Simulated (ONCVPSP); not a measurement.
# PBE ONCV dataset for indium, scalar-relativistic all-electron reference.

The input file (ONCVPSP 4.0.1):

```
# ATOM AND REFERENCE CONFIGURATION
# atsym  z   nc   nv     iexc    psfile
  In 49.00    9    2        4      upf
#
#   n    l    f
    1    0    2.00
    2    0    2.00
    2    1    6.00
    3    0    2.00
    3    1    6.00
    3    2   10.00
    4    0    2.00
    4    1    6.00
    4    2   10.00
    5    0    2.00
    5    1    1.00
#
# PSEUDOPOTENTIAL AND OPTIMIZATION
# lmax
    1
#
#   l,   rc,      ep,       ncon, nbas, qcut
    0    1.80    0.00    3    5    3.40
    1    2.50    0.00    3    7    3.80
#
# LOCAL POTENTIAL
# lloc, lpopt,  rc(5),   dvloc0
    4    5    1.35    2.00
#
# VANDERBILT-KLEINMAN-BYLANDER PROJECTORs
# l, nproj, debl
    0    2    2.90
    1    2    2.20
#
# MODEL CORE CHARGE
# icmod, fcfact, rcfact
    3    5.75    1.25
#
# LOG DERIVATIVE ANALYSIS
# epsh1, epsh2, depsh
   -2.00    5.00    0.02
#
# OUTPUT GRID
# rlmax, drl
    6.00    0.01
#
# TEST CONFIGURATIONS
# ncnf
    4
# nvcnf
#   n    l    f
    2
    5    0    2.00
    5    1    0.00
#
    2
    5    0    1.00
    5    1    0.00
#
    2
    5    0    2.00
    5    1    0.50
#
    2
    5    0    0.00
    5    1    3.00
#
```

Command:

```bash
oncvpsp.x < In.dat > In.out
```

Output (shortened: citation, most of the input echo, consistency checks and plot data are left out):

```
ONCVPSP  (Optimized Norm-Conservinng Vanderbilt PSeudopotential)
scalar-relativistic version 4.0.1

test_data: must have ncon+3 <= nbas <= ncon+5, l=   0
 for nproj=2
ERROR: test_data found   1 ERROR; stopping
```

The run stopped because the input breaks a rule of the program on the basis size: nbas must lie between ncon + 3 and ncon + 5.

The run took about 0.01 s on one core of a shared server CPU.
